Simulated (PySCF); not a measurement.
Someone meant to run PySCF with M062X/3-21G on F3In (SMILES [F][In]([F])[F]), singlet, geometry from GFN2-xTB (such geometries of metal compounds can be far from the true shape) (all electrons, no relativity).

The PySCF input:
```python
from pyscf import gto, scf, dft

mol = gto.M(
    atom='''
In    0.00000000    0.00000000    0.00000000
F    -1.67769182   -1.02031088    0.03026648
F     0.01519865    1.84496979   -0.67264826
F     1.66249317   -0.82465891    0.64238177
''',
    basis='3-21g',
    verbose=4,
)

mf = dft.RKS(mol)
mf.xc = 'm062x'
mf.kernel
print('E =', mf.e_tot)
```

It wrote (shortened):

```
PySCF version 2.14.0

[INPUT] verbose = 4
[INPUT] num. atoms = 4
[INPUT] num. electrons = 76
[INPUT] charge = 0
[INPUT] spin (= nelec alpha-beta = 2S) = 0
[INPUT] symmetry False subgroup None
[INPUT] Mole.unit = angstrom
[INPUT] Symbol           X                Y                Z      unit          X                Y                Z       unit  Magmom
[INPUT]  1 In     0.000000000000   0.000000000000   0.000000000000 AA    0.000000000000   0.000000000000   0.000000000000 Bohr   0.0
[INPUT]  2 F     -1.677691820000  -1.020310880000   0.030266480000 AA   -3.170378061223  -1.928108125114   0.057195357955 Bohr   0.0
[INPUT]  3 F      0.015198650000   1.844969790000  -0.672648260000 AA    0.028721285963   3.486487611196  -1.271120989565 Bohr   0.0
[INPUT]  4 F      1.662493170000  -0.824658910000   0.642381770000 AA    3.141656775260  -1.558379486082   1.213925612713 Bohr   0.0

nuclear repulsion = 394.303873076735
number of shells = 28
number of NR pGTOs = 126
number of NR cGTOs = 58
basis = 3-21g
ecp = {}
E = 0
```

Problem. Find the mistake and give the fix.

Solution. mf.kernel was named but not called. No SCF is run; the script ends without an error and prints an energy of 0. Mend: mf.kernel().
```diff
 mf.xc = 'm062x'
-mf.kernel
-print('E =', mf.e_tot)
+mf.kernel()
```
The mended run converges to -6015.38382 Eh.
